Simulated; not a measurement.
Values are calculated unless marked as measured or tabulated.
All-electron atom: Nb+ in [Kr] 4d3 5s1 (not the ground configuration).

Level of theory: scalar-relativistic Kohn-Sham, BLYP, spin-polarised, spherical densities, finite nucleus; open shells are filled with parallel spins first (spin-orbit coupling, left out, can overturn this in heavy ions); Fermi nuclear charge, rms radius 4.324 fm (a radial shooting solver on a logarithmic mesh with Libxc functionals).

Energy parts (hartree):
| part | energy |
|---|---|
| total | -3819.89993 |
| kinetic | 3933.21184 |
| electron-nucleus | -9188.97884 |
| Hartree | 1554.85920 |
| exchange-correlation | -118.99213 |

Orbitals (lengths in bohr, moments of r in powers of bohr; r(90%) holds 90 % of the orbital's charge):
orbital	occ.	eigenvalue (hartree)	r(90%)
1s up	1	-691.6526	0.0646
1s down	1	-691.6521	0.0646
2s up	1	-97.04169	0.244
2s down	1	-97.03090	0.244
2p up	3	-86.69799	0.224
2p down	3	-86.68979	0.224
3s up	1	-16.46228	0.656
3s down	1	-16.45560	0.656
3p up	3	-13.08285	0.675
3p down	3	-13.07548	0.675
3d up	5	-7.55627	0.695
3d down	5	-7.54553	0.694
4s up	1	-2.50474	1.69
4s down	1	-2.44351	1.68
4p up	3	-1.62468	1.93
4p down	3	-1.55706	1.92
4d up	3	-0.43922	3.11
4d down	0	-0.36666	3.19
5s up	1	-0.40352	4.67

The highest occupied level is 5s up at -10.980 eV. The electron density at the nucleus is 8.411e+04 e/bohr^3 (large components only). Summed over all electrons, <r^2> = 44.09 bohr^2, which gives a Langevin (diamagnetic) susceptibility term of -34.9 x 10^-6 cm^3/mol. The spin density at the nucleus is 11.87 e/bohr^3 (1s 0.05, 2s -0.45, 3s 0.29, 4s -1.78, 5s 13.75).

Cost: the calculation behind this took 0.26 s of wall time on one thread (processor not recorded).
